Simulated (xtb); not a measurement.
xtb input (GFN2-xTB):

```bash
xtb mol.xyz --gfn 2 --sp --chrg -1 --uhf 0
```
mol.xyz:
```
2

Al    -0.00000000    -0.00000000    -1.12859035
S      0.00000000     0.00000000     0.91697966
```

Output:

```
           -------------------------------------------------
          |                Calculation Setup                |
           -------------------------------------------------

           -------------------------------------------------
          |                 G F N 2 - x T B                 |
           -------------------------------------------------

        Reference                      10.1021/acs.jctc.8b01176
      * Hamiltonian:
        H0-scaling (s, p, d)           1.850000    2.230000    2.230000
        zeta-weighting                 0.500000
      * Dispersion:
        s8                             2.700000
        a1                             0.520000
        a2                             5.000000
        s9                             5.000000
      * Repulsion:
        kExp                           1.500000    1.000000
        rExp                           1.000000
      * Coulomb:
        alpha                          2.000000
        third order                    shell-resolved
        anisotropic                    true
        a3                             3.000000
        a5                             4.000000
        cn-shift                       1.200000
        cn-exp                         4.000000
        max-rad                        5.000000

          ...................................................
          :                      SETUP                      :
          :.................................................:
          :  # basis functions                  20          :
          :  # atomic orbitals                  18          :
          :  # shells                            6          :
          :  # electrons                        10          :
          :  max. iterations                   250          :
          :  Hamiltonian                  GFN2-xTB          :
          :  restarted?                      false          :
          :  GBSA solvation                  false          :
          :  PC potential                    false          :
          :  electronic temp.          300.0000000     K    :
          :  accuracy                    1.0000000          :
          :  -> integral cutoff          0.2500000E+02      :
          :  -> integral neglect         0.1000000E-07      :
          :  -> SCF convergence          0.1000000E-05 Eh   :
          :  -> wf. convergence          0.1000000E-03 e    :
          :  Broyden damping             0.4000000          :
          :  net charge                         -1          :
          :  unpaired electrons                  0          :
          ...................................................

 iter      E             dE          RMSdq      gap      omega  full diag
   1     -4.5020605 -0.450206E+01  0.202E+01    2.42       0.0  T
   2     -4.5055078 -0.344734E-02  0.182E+01    2.21       1.0  T
   3     -4.5019388  0.356905E-02  0.948E+00    2.50       1.0  T
   4     -4.5135641 -0.116253E-01  0.174E+00    2.57       1.0  T
   5     -4.5139304 -0.366251E-03  0.676E-01    2.53       1.0  T
   6     -4.5139770 -0.466052E-04  0.208E-01    2.52       1.0  T
   7     -4.5139752  0.176863E-05  0.679E-02    2.52       1.0  T
   8     -4.5139771 -0.193029E-05  0.861E-03    2.52       8.2  T
   9     -4.5139771 -0.812543E-08  0.441E-03    2.52      16.0  T
  10     -4.5139771 -0.283194E-08  0.804E-04    2.52      88.0  T
  11     -4.5139771 -0.225574E-09  0.484E-05    2.52    1460.4  T

   *** convergence criteria satisfied after 11 iterations ***

         #    Occupation            Energy/Eh            Energy/eV
      -------------------------------------------------------------
         1        2.0000           -0.4174058             -11.3582
         2        2.0000           -0.1546052              -4.2070
         3        2.0000           -0.1168480              -3.1796
         4        2.0000           -0.1168480              -3.1796
         5        2.0000           -0.0658023              -1.7906 (HOMO)
         6                          0.0267067               0.7267 (LUMO)
         7                          0.0267067               0.7267
         8                          0.0934099               2.5418
         9                          0.1260506               3.4300
        10                          0.1260506               3.4300
       ...                                ...                  ...
        18                          1.3553156              36.8800
      -------------------------------------------------------------
                  HL-Gap            0.0925090 Eh            2.5173 eV
             Fermi-level           -0.0195478 Eh           -0.5319 eV

 SCC (total)                   0 d,  0 h,  0 min,  0.004 sec
 SCC setup                      ...        0 min,  0.000 sec (  4.031%)
 Dispersion                     ...        0 min,  0.000 sec (  0.831%)
 classical contributions        ...        0 min,  0.000 sec (  0.609%)
 integral evaluation            ...        0 min,  0.001 sec ( 19.580%)
 iterations                     ...        0 min,  0.002 sec ( 53.291%)
 molecular gradient             ...        0 min,  0.001 sec ( 16.643%)
 printout                       ...        0 min,  0.000 sec (  4.572%)

         :::::::::::::::::::::::::::::::::::::::::::::::::::::
         ::                     SUMMARY                     ::
         :::::::::::::::::::::::::::::::::::::::::::::::::::::
         :: total energy              -4.486750243691 Eh    ::
         :: gradient norm              0.057324969124 Eh/a0 ::
         :: HOMO-LUMO gap              2.517297440574 eV    ::
         ::.................................................::
         :: SCC energy                -4.513977140728 Eh    ::
         :: -> isotropic ES            0.153921234408 Eh    ::
         :: -> anisotropic ES          0.005439357557 Eh    ::
         :: -> anisotropic XC         -0.003299152653 Eh    ::
         :: -> dispersion             -0.001196982027 Eh    ::
         :: repulsion energy           0.027226897036 Eh    ::
         :: add. restraining           0.000000000000 Eh    ::
         :: total charge              -1.000000000000 e     ::
         :::::::::::::::::::::::::::::::::::::::::::::::::::::

           -------------------------------------------------
          |                Property Printout                |
           -------------------------------------------------

    * Orbital Energies and Occupations

         #    Occupation            Energy/Eh            Energy/eV
      -------------------------------------------------------------
         1        2.0000           -0.4174058             -11.3582
         2        2.0000           -0.1546052              -4.2070
         3        2.0000           -0.1168480              -3.1796
         4        2.0000           -0.1168480              -3.1796
         5        2.0000           -0.0658023              -1.7906 (HOMO)
         6                          0.0267067               0.7267 (LUMO)
         7                          0.0267067               0.7267
         8                          0.0934099               2.5418
         9                          0.1260506               3.4300
        10                          0.1260506               3.4300
        11                          0.1961262               5.3369
        12                          0.1961262               5.3369
        13                          0.2646873               7.2025
        14                          0.2674758               7.2784
        15                          0.2674758               7.2784
        16                          0.3760583              10.2331
       ...                                ...                  ...
Note: The following floating-point exceptions are signalling: IEEE_DENORMAL
normal termination of xtb
        18                          1.3553156              36.8800
      -------------------------------------------------------------
                  HL-Gap            0.0925090 Eh            2.5173 eV
             Fermi-level           -0.0195478 Eh           -0.5319 eV

     #   Z          covCN         q      C6AA      α(0)
     1  13 Al       0.844    -0.105   403.521    52.374
     2  16 S        0.844    -0.895   182.191    22.831

 Mol. C6AA /au·bohr⁶  :       1081.985105
 Mol. C8AA /au·bohr⁸  :      81605.597732
 Mol. α(0) /au        :         75.204754

Wiberg/Mayer (AO) data.
largest (>0.10) Wiberg bond orders for each atom

 ---------------------------------------------------------------------------
     #   Z sym  total        # sym  WBO       # sym  WBO       # sym  WBO
 ---------------------------------------------------------------------------
     1  13 Al   1.854 --     2 S    1.854
     2  16 S    1.854 --     1 Al   1.854
 ---------------------------------------------------------------------------

Topologies differ in total number of bonds
Writing topology from bond orders to xtbtopo.mol

molecular dipole:
                 x           y           z       tot (Debye)
 q only:        0.000       0.000      -1.326
   full:       -0.000       0.000      -1.479       3.759
molecular quadrupole (traceless):
                xx          xy          yy          xz          yz          zz
 q only:        1.583       0.000       1.583       0.000       0.000      -3.165
  q+dip:        2.128       0.000       2.128       0.000      -0.000      -4.256
   full:        3.803      -0.000       3.803       0.000      -0.000      -7.606

           -------------------------------------------------
          | TOTAL ENERGY               -4.486750243691 Eh   |
          | GRADIENT NORM               0.057324969124 Eh/α |
          | HOMO-LUMO GAP               2.517297440574 eV   |
           -------------------------------------------------

------------------------------------------------------------------------
------------------------------------------------------------------------
 total:
 SCF:
```

This state (charge -1, singlet) is run at the relaxed geometry of the species with charge 0 and multiplicity 2.
